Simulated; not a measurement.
Results of a calculation; reference values are marked as such.
Species: Hg LXVII. Configuration: [Ne] 3s2 3p2. Code: a radial shooting solver on a logarithmic mesh with Libxc functionals. Model: scalar-relativistic Kohn-Sham, exchange-only r2SCAN, spin-polarised, spherical densities, finite nucleus; open shells are filled with parallel spins first (spin-orbit coupling, left out, can overturn this in heavy ions); meta-GGA in the generalised Kohn-Sham scheme; Fermi nuclear charge, rms radius 5.4648 fm.

Normalised radial functions P(r) = r R(r), r in bohr:

```
   r/bohr * 2s up, o 3s up (the largest magnitude, 3.97, reaches the edge; | marks zero, & curves that meet)
 0.001831                             |   o   *
 0.002272                             |    o    *
  0.00282                             |     o    *
   0.0035                             |     o     *
 0.004309                             |      o     *
 0.005348                             |      o      *
 0.006637                             |      o       *
 0.008237                             |      o      *
  0.01022                             |     o      *
  0.01269                             |    o     *
  0.01562                             |  o   *
  0.01939                             o *
  0.02406                        * o  |
  0.02986                 *    o      |
  0.03706          *        o         |
    0.046    *            o           |
  0.05664  *                o         |
  0.07029   *                    o    |
  0.08724        *                    | o
   0.1083               *             |          o
   0.1344                     *       |                 o
   0.1654                         *   |                  o
   0.2053                            *|               o
   0.2548                             *         o
   0.3163                             *   o
   0.3925                             *o
   0.4872                             &
```

2s up: eigenvalue -20228 eV, 1 radial node at r = 0.0208 bohr, <r> = 0.0691 bohr, 90 % of the charge inside 0.107 bohr. 3s up: eigenvalue -8184.2 eV, 2 radial nodes at r = 0.0196, 0.0819 bohr, <r> = 0.167 bohr, 90 % of the charge inside 0.243 bohr.

Run time: the run behind this took 0.07 s on one thread (processor not recorded).
